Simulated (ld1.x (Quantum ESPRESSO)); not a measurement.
How hard is this No TM potential?

```json
{
  "Element": "nobelium (No)",
  "Generator": "ld1.x (Quantum ESPRESSO) 7.5",
  "Type": "norm-conserving Troullier–Martins (Kleinman–Bylander form)",
  "Functional": "LDA (PZ)",
  "Relativity": "fully relativistic",
  "Frozen core": "[Xe] 4f14 5d10 5f13",
  "Valence charge": "11",
  "Reference configuration": "6s2 6p6 6d1 7s1 7p0 (charge +1)",
  "Partial waves": "6s (bound): rc 2.10 bohr; 6p (bound): rc 1.35 bohr; 6d (bound): rc 3.60 bohr; 6f channel at 0.3 Ry: rc 2.85 bohr",
  "Local potential": "all-electron potential smoothed inside 2.35 bohr (lloc = -2)",
  "Core correction": "a·sin(br)/r model core, default radius (core density twice the valence density)"
}
```

Open shells are filled in proportion to 2j + 1 (rel_dist='average').

Occupied shells without a wave of their own: 7s. They enter only through the test configuration that unscreens the potential, and ld1.x also counts them in the model core charge.

The pseudo-atom Hamiltonian at the reference potential is diagonalised in spherical Bessel functions j_l(qr) that vanish at 20 bohr, with q² up to the cutoff. All-electron valence levels (Ry): 6s -5.5369, 7s -0.8174, 6p1/2 -3.6725, 7p1/2 -0.5118, 6p3/2 -2.3907, 7p3/2 -0.4030, 6d3/2 -0.6079, 6d5/2 -0.5475.

Q: How do the lowest levels (Ry) of each channel move with the cutoff, and are there ghosts?

A:

| cutoff (Ry) | s #1 | s #2 | p1/2 #1 | p1/2 #2 | p1/2 #3 | p3/2 #1 | p3/2 #2 | d3/2 #1 | d3/2 #2 | d5/2 #1 | f5/2 #1 | f5/2 #2 | f7/2 #1 | f7/2 #2 | Σ f·Δε (mRy) |
| --- | --- | --- | --- | --- | --- | --- | --- | --- | --- | --- | --- | --- | --- | --- | --- |
| 8 | -5.4893 | -0.8268 | -3.1735 | -0.4566 | -0.1389 | -2.2673 | -0.3900 | -0.5729 | -0.1412 | -0.5267 | -0.0693 | 0.0222 | -0.0686 | 0.0238 | 1618.2 |
| 12 | -5.4962 | -0.8319 | -3.4515 | -0.4858 | -0.1457 | -2.2974 | -0.3965 | -0.6046 | -0.1456 | -0.5456 | -0.0694 | 0.0218 | -0.0689 | 0.0230 | 898.6 |
| 18 | -5.5271 | -0.8327 | -3.4766 | -0.4890 | -0.1465 | -2.3205 | -0.3975 | -0.6071 | -0.1460 | -0.5467 | -0.0696 | 0.0213 | -0.0693 | 0.0219 | 692.2 |
| 30 | -5.5352 | -0.8332 | -3.5850 | -0.4944 | -0.1477 | -2.3782 | -0.4013 | -0.6071 | -0.1460 | -0.5467 | -0.0697 | 0.0212 | -0.0695 | 0.0217 | 227.5 |
| 40 | -5.5364 | -0.8332 | -3.6478 | -0.4972 | -0.1482 | -2.3809 | -0.4015 | -0.6071 | -0.1460 | -0.5467 | -0.0697 | 0.0212 | -0.0695 | 0.0217 | 88.5 |
| 50 | -5.5369 | -0.8332 | -3.6640 | -0.4979 | -0.1484 | -2.3836 | -0.4017 | -0.6071 | -0.1460 | -0.5467 | -0.0697 | 0.0212 | -0.0695 | 0.0217 | 44.8 |
| 60 | -5.5369 | -0.8332 | -3.6645 | -0.4979 | -0.1484 | -2.3873 | -0.4019 | -0.6071 | -0.1460 | -0.5467 | -0.0697 | 0.0212 | -0.0695 | 0.0217 | 28.9 |
| 80 | -5.5369 | -0.8332 | -3.6689 | -0.4981 | -0.1484 | -2.3895 | -0.4020 | -0.6071 | -0.1460 | -0.5467 | -0.0697 | 0.0212 | -0.0695 | 0.0217 | 10.9 |
| 110 | -5.5369 | -0.8332 | -3.6721 | -0.4983 | -0.1485 | -2.3902 | -0.4020 | -0.6071 | -0.1460 | -0.5467 | -0.0697 | 0.0212 | -0.0695 | 0.0217 | 2.0 |
| 140 | -5.5369 | -0.8332 | -3.6722 | -0.4983 | -0.1485 | -2.3904 | -0.4021 | -0.6071 | -0.1460 | -0.5467 | -0.0697 | 0.0212 | -0.0695 | 0.0217 | 0.9 |
| 180 | -5.5369 | -0.8332 | -3.6724 | -0.4983 | -0.1485 | -2.3905 | -0.4021 | -0.6071 | -0.1460 | -0.5467 | -0.0697 | 0.0212 | -0.0695 | 0.0217 | 0.2 |
| 400 | -5.5369 | -0.8332 | -3.6724 | -0.4983 | -0.1485 | -2.3905 | -0.4021 | -0.6071 | -0.1460 | -0.5467 | -0.0697 | 0.0212 | -0.0695 | 0.0217 | 0.0 |

Result: no extra level below or beside the all-electron valence levels (s, p1/2, p3/2, d3/2, d5/2, f5/2, f7/2 tested); 10 mRy is reached at 90 Ry and 1 mRy at 140 Ry.

ld1.x takes every shell without a wave as core, so the model core holds the 7s electrons as well and exchange and correlation see them twice. This cancels in the reference configuration, but the file is broken for other ones, and its errors say nothing about a proper core correction. Its largest configuration-test error is -951 meV.

The run behind this took 2.9 s (wall time) on one thread (processor not recorded).
